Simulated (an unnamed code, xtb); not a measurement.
One start, two levels: C2H8Cl2Si2 (intended: SMILES CC[Si]([SiH3])(Cl)Cl), positions of Si3 and Cl5 exchanged.

```xyz
14

C      0.6326    -1.6873     0.4210
C      0.4339    -0.3933     1.2007
Si    -1.0822     2.4424     1.5451
Si    -0.1242     1.3280    -1.6549
Cl    -0.8294     0.7237     0.3773
Cl    -2.6663    -0.2687     0.2107
H      1.0136    -1.4721    -0.5994
H     -0.3233    -2.2479     0.3481
H      1.3752    -2.3240     0.9461
H      1.3996     0.1501     1.2707
H      0.0830    -0.6304     2.2270
H      0.0110     0.1331    -2.5007
H     -1.1019     2.2473    -2.2554
H      1.1784     1.9993    -1.5363
```
Charge 0, spin multiplicity 1.

With GFN2-xTB as run in xtb 6.7.1 the first stationary point (very flat minimum (lowest mode 20 cm⁻¹; its symmetry is not resolved)) lies 674.1 kJ/mol below the start; it ends as a complex of C2H5Cl + ClH3Si2 (closest contact Cl6···H11 2.7 Å), SMILES CCCl.[SiH3][Si]Cl; point group C1.

### Question
What does PBE0/def2-TZVP, restricted (unnamed code) give from the same start?

### Answer
A different structure: the first stationary point (minimum) lies 830.6 kJ/mol below the start; it does not return to the intended structure (compared with that, it lacks C2–Si3 and has C2–Cl5, a bond already present in the start); point group C1.
Bond lengths (Å): C1–C2 1.503, C1–H7 1.091, C1–H8 1.091, C1–H9 1.094, C2–Cl5 1.813, C2–H10 1.089, C2–H11 1.089, Si3–Si4 2.403, Si3–Cl5 2.477, Si3–Cl6 2.129, Si4–H12 1.491, Si4–H13 1.493, Si4–H14 1.492; angles (°): C2–C1–H7 111.5, C2–C1–H8 111.1, C2–C1–H9 108.6, H7–C1–H8 108.8, H7–C1–H9 108.4, H8–C1–H9 108.4, C1–C2–Cl5 111.1, C1–C2–H10 113.4, C1–C2–H11 113.0, Cl5–C2–H10 104.3, Cl5–C2–H11 104.3, H10–C2–H11 110.1, Si4–Si3–Cl5 87.1, Si4–Si3–Cl6 95.4 (the first ones only). GFN2-xTB: Distances between the pieces and their soft modes are only loosely converged.
PBE0: Another start of this set ends 305.6 kJ/mol lower at this level (the intended structure, SMILES CC[Si]([SiH3])(Cl)Cl; C1). Bonds are judged by distance (1.2 times the sum of covalent radii, 1.32 for bridging hydrogen, 1.5 where pieces are held stiffly; atoms across a flat four-ring of two O, N, S or halogen bridges, and doubly bridged s-block atoms, are not joined).
